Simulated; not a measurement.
Results of a calculation; reference values are marked as such.
All-electron atom: the americium ion Am2+ in [Xe] 4f14 5d10 5f7.5 6s1.5 6p6 (fractional occupations, a model configuration).

Code: a radial shooting solver on a logarithmic mesh with Libxc functionals. Model: scalar-relativistic Kohn-Sham, PBE, spin-polarised, spherical densities, point nucleus; open shells are filled with parallel spins first (spin-orbit coupling, left out, can overturn this in heavy ions).

Energy parts (hartree):
part                       energy
total                 -30389.1078
kinetic                36319.8715
electron-nucleus      -77423.2367
Hartree                11214.7590
exchange-correlation    -500.5016

Orbitals (lengths in bohr, moments of r in powers of bohr):
| orbital | occ. | eigenvalue (hartree) | <r^4> | <r^2> |
|---|---|---|---|---|
| 1s up | 1 | -4618.452 | 1.639e-07 | 0.0002380 |
| 1s down | 1 | -4618.451 | 1.639e-07 | 0.0002380 |
| 2s up | 1 | -874.5895 | 0.00002210 | 0.003543 |
| 2s down | 1 | -874.5882 | 0.00002210 | 0.003543 |
| 2p up | 3 | -717.3767 | 0.00002089 | 0.003231 |
| 2p down | 3 | -717.3754 | 0.00002089 | 0.003231 |
| 3s up | 1 | -223.4103 | 0.0007787 | 0.02271 |
| 3s down | 1 | -223.3850 | 0.0007785 | 0.02271 |
| 3p up | 3 | -180.1448 | 0.0009552 | 0.02471 |
| 3p down | 3 | -180.1183 | 0.0009551 | 0.02471 |
| 3d up | 5 | -144.6615 | 0.0007407 | 0.02063 |
| 3d down | 5 | -144.6407 | 0.0007405 | 0.02063 |
| 4s up | 1 | -58.30834 | 0.01547 | 0.1041 |
| 4s down | 1 | -58.29129 | 0.01547 | 0.1041 |
| 4p up | 3 | -44.20560 | 0.02190 | 0.1227 |
| 4p down | 3 | -44.19125 | 0.02189 | 0.1227 |
| 4d up | 5 | -30.72110 | 0.02726 | 0.1334 |
| 4d down | 5 | -30.70521 | 0.02722 | 0.1333 |
| 4f up | 7 | -16.66403 | 0.02982 | 0.1301 |
| 4f down | 7 | -16.63919 | 0.02971 | 0.1299 |
| 5s up | 1 | -13.47724 | 0.2694 | 0.4388 |
| 5s down | 1 | -13.39657 | 0.2664 | 0.4365 |
| 5p up | 3 | -9.06711 | 0.4512 | 0.5626 |
| 5p down | 3 | -8.96034 | 0.4449 | 0.5587 |
| 5d up | 5 | -4.61524 | 0.9107 | 0.7765 |
| 5d down | 5 | -4.48148 | 0.8985 | 0.7702 |
| 6s up | 1 | -2.42423 | 6.524 | 2.131 |
| 6s down | 0.5 | -2.27782 | 6.884 | 2.180 |
| 6p up | 3 | -1.38416 | 16.43 | 3.318 |
| 6p down | 3 | -1.27323 | 18.34 | 3.484 |
| 5f up | 7 | -0.63796 | 9.971 | 2.118 |
| 5f down | 0.5 | -0.49880 | 14.64 | 2.425 |

The highest occupied level is 5f down at -13.573 eV. Spin moment in Bohr magnetons: 7.

Run time: the run behind this needed 0.41 s of wall time on one thread (processor not recorded).
